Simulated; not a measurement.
Question: All-electron atom: Es3+ in [Rn] 5f8.5 6d1.5 (fractional occupations, a model configuration). All-electron calculation, scalar-relativistic Kohn-Sham, SCAN, spin-unpolarised, spherical densities, finite nucleus; meta-GGA in the generalised Kohn-Sham scheme; Fermi nuclear charge, rms radius 5.85 fm (estimated from 0.836 A^(1/3) + 0.57 fm). Program: a radial shooting solver on a logarithmic mesh with Libxc functionals. Some entries of the table are withheld. Estimate them.

orbital  occ.  eigenvalue (eV)  <r> (bohr)
1s          2        -139169.6     0.01220
2s          2        -26854.15     0.05112
2p          6        -21689.33     0.04872
3s          2        -6983.442      0.1321
3p          6        -5569.178      0.1381
3d         10        -4474.287      0.1263
4s          2        -1891.125      0.2840
4p          6        -1429.249      0.3089
4d         10        -1010.194         (1)
4f         14        -585.1477      0.3101
5s          2        -463.4401      0.5781
5p          6        -316.0172      0.6528
5d         10        -172.4512      0.7518
6s          2         -92.7923       1.249
6p          6         -56.9850       1.539
5f        8.5              (2)       1.046
6d        1.5         -25.9496       2.187

Answer: 
(1) 4d <r> (bohr): 0.3196
(2) 5f eigenvalue (eV): -41.0003

Cost: the calculation behind this took 0.16 s of wall time on one thread (processor not recorded).
